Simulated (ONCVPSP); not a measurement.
# Ac: excitation energies, all-electron against ONCV

```json
{
 "Element": "Ac",
 "Generator": "ONCVPSP 4.0.1",
 "Type": "optimised norm-conserving Vanderbilt (ONCV)",
 "Functional": "PBEsol",
 "Relativity": "scalar-relativistic",
 "Frozen core": "[Xe] 4f14 5d10",
 "Valence charge": "11",
 "Reference configuration": "6s2 6p6 6d1 7s2",
 "Partial waves": "6s+7s: rc 2.40 bohr, ncon 3, nbas 6, qcut 6.2 1/bohr, 2 projectors; 6p: rc 2.10 bohr, ncon 3, nbas 8, qcut 3.9 1/bohr, 1 projector; 6d: rc 4.00 bohr, ncon 4, nbas 9, qcut 3.3 1/bohr, 1 projector; f scattering state at 0.46 Ha: rc 4.05 bohr, ncon 3, nbas 8, qcut 2.4 1/bohr, 2 projectors, debl 3.1 Ha",
 "Local potential": "polynomial inside 1.70 bohr (lpopt 5, dvloc0 2 Ha)",
 "Core correction": "Teter function, fcfact 2.5, rcfact 1.35"
}
```

In the f channel the program set the typed energies aside and used 0.000, 3.100 Ha.

Energies are relative to the spin-unpolarised reference configuration 6s2 6p6 6d1 7s2; without spin polarisation the order of configurations can differ from experiment. Not all tests gave a result: 1 of 4 tests not solved or not reliable.

```json
{"valence configuration": "6s2 6p6 6d1 7s1", "charge": "+1", "ΔE all-electron (eV)": "6.298", "error AE − PS (meV)": "-2.2"}
{"valence configuration": "6s2 6p6 6d1 7s0", "charge": "+2", "ΔE all-electron (eV)": "17.536", "error AE − PS (meV)": "-7.0"}
{"valence configuration": "6s2 6p6 6d1.5 7s1.5", "charge": "0", "ΔE all-electron (eV)": "0.866", "error AE − PS (meV)": "-2.3"}
```

Levels in the configuration 6s2 6p6 6d1.5 7s1.5:

```
level  all-electron (eV)  pseudo (eV)
   6s            -40.217      -40.235
   6p            -19.756      -19.760
   6d             -2.050       -2.050
   7s             -3.815       -3.816
```

Note: no bound ghost flagged; GHOST(+) flagged for s at 67.0 eV, f at 92.4 eV, f at 180.9 eV.

Timing: the ONCVPSP run behind this took 5.2 s (wall time) on one thread (processor not recorded).
